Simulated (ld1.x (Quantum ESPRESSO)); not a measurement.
## Building the PAW potential for Yb (Z = 70) (PBE, fully relativistic).

```
Element                 : ytterbium
Generator               : ld1.x (Quantum ESPRESSO) 7.5
Type                    : PAW
Functional              : PBE
Relativity              : fully relativistic
Frozen core             : [Kr] 4d10
Valence charge          : 24
Reference configuration : 4f14 5s2 5p6 5d0 6s2 6p0
Partial waves           : 5s (bound): rcut 1.55, rcutus 1.75 bohr; 6s (bound): rcut 1.55, rcutus 1.75 bohr; 5p (bound): rcut 1.95, rcutus 2.25 bohr; 6p (bound, empty): rcut 1.95, rcutus 2.25 bohr; 5d (bound, empty): rcut 2.80, rcutus 3.80 bohr; 5d channel at 0.3 Ry: rcut 2.80, rcutus 3.80 bohr; 4f (bound): rcut 0.75, rcutus 0.95 bohr; 4f channel at 0.6 Ry: rcut 0.75, rcutus 0.95 bohr
Local potential         : all-electron potential smoothed inside 3.10 bohr (lloc = -1)
Core correction         : Bessel-smoothed model core inside 0.60 bohr
Augmentation charge     : PSQ, inside the norm-conserving radii
```

Open shells are filled in proportion to 2j + 1 (rel_dist='average').

All-electron outer shells of the reference configuration (PBE, scalar-relativistic, ld1.x):

```tsv
shell	level (eV)	outermost node (bohr)	outermost maximum (bohr)
4p	-338.25	0.26	0.48
4d	-177.93	0.24	0.49
5s	-54.92	0.58	1.07
5p	-27.42	0.62	1.24
6s	-3.92	1.47	3.28
4f	-3.01	–	0.49
6p	-1.11	1.81	4.66
5d	-0.67	0.70	2.12
```

Question: Does this generation succeed?

Answer: No. ld1.x (Quantum ESPRESSO) 7.5 stopped with "compute_chi: n is too large": near the origin the numerical χ = (ε − T − V_loc)φ did not join its small-r series within 0.05 bohr.

Cost: the calculation behind this lasted 0.27 s of wall time on one thread (processor not recorded).
